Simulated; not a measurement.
Reactions of `C#C[SeH]`.

Program: an electronic-structure code. Geometries: PBE0-D4/def2-TZVP. ΔE: electronic, gas phase. CCSD(T)/CBS adds triple-zeta CCSD(T) − MP2 to the extrapolated MP2 energy (def2 sets, frozen cores). This one scheme is used for every species. DFT in def2-TZVPP. Elements past krypton have def2 core potentials. For Ga, In, Se outer-core shells are correlated without core-valence functions, which leaves a few kJ/mol of doubt a bond. Scalar relativity is left out up to krypton. Each species was taken in one conformer, which may not be the lowest. Close contacts that the SMILES don't draw, and that count in the energies: Se···B 2.35 Å in `CBC[SeH]`.

```json
{"reaction": "`C#C[SeH]` + `[F][InH][F]` → `[F][In]([F])[SeH]` + `C#C`", "PBE0-D4 (eV)": "-1.40", "CCSD/CBS(def2) (eV)": "-1.53", "CCSD(T)/CBS(def2) (eV)": "-1.51"}
{"reaction": "`C#C[SeH]` + `O[SiH2]F` → `C#CO[SiH2]F` + H₂Se", "PBE0-D4 (eV)": "0.56", "CCSD/CBS(def2) (eV)": "0.66", "CCSD(T)/CBS(def2) (eV)": "0.68"}
{"reaction": "`C#C[SeH]` + H₂ → H₂Se + `C#C`", "PBE0-D4 (eV)": "-0.59", "CCSD/CBS(def2) (eV)": "-0.71", "CCSD(T)/CBS(def2) (eV)": "-0.65"}
{"reaction": "`C#C[SeH]` + PH₃ → `P[SeH]` + `C#C`", "PBE0-D4 (eV)": "-0.58", "CCSD/CBS(def2) (eV)": "-0.63", "CCSD(T)/CBS(def2) (eV)": "-0.61"}
{"reaction": "`C#C[SeH]` + `O[SiH2][SiH3]` → `O[SiH]([SiH3])[SeH]` + `C#C`", "PBE0-D4 (eV)": "-1.21", "CCSD/CBS(def2) (eV)": "-1.26", "CCSD(T)/CBS(def2) (eV)": "-1.26"}
{"reaction": "`C#C[SeH]` + `OCF` → `C#COCF` + H₂Se", "PBE0-D4 (eV)": "0.62", "CCSD/CBS(def2) (eV)": "0.71", "CCSD(T)/CBS(def2) (eV)": "0.72"}
{"reaction": "`C#C[SeH]` + `CBC` → `CBC[SeH]` + `C#C`", "PBE0-D4 (eV)": "-0.16", "CCSD/CBS(def2) (eV)": "-0.18", "CCSD(T)/CBS(def2) (eV)": "-0.23"}
{"reaction": "`C#C[SeH]` + `[OH][GaH2]` → `[OH][GaH][SeH]` + `C#C`", "PBE0-D4 (eV)": "-1.52", "CCSD/CBS(def2) (eV)": "-1.62", "CCSD(T)/CBS(def2) (eV)": "-1.61"}
```

Largest T1 diagnostic: 0.017, for `[F][InH][F]`.

Wall-clock times of runs on species here (2 to 11 atoms): PBE0-D4/def2-TZVPP single point (18 runs), 0.05 to 11 s each on 2 to 4 threads; CCSD(T)/def2-TZVPP single point (18 runs), 0.1 s to 3.1 min each on 2 to 4 threads, plus one NVIDIA H100 GPU for 2 of the runs; PBE0-D4/def2-TZVP relaxation (18 runs), 0.15 s to 2.6 min each on 2 to 4 threads; PBE0-D4/def2-TZVP vibrational analysis (17 runs), 0.15 s to 4.3 min each on 2 to 4 threads. They ran on various AMD EPYC, Arm Neoverse and Intel Xeon processors (where recorded). Some hosts and some GPUs were shared with other jobs. The program was a development build.
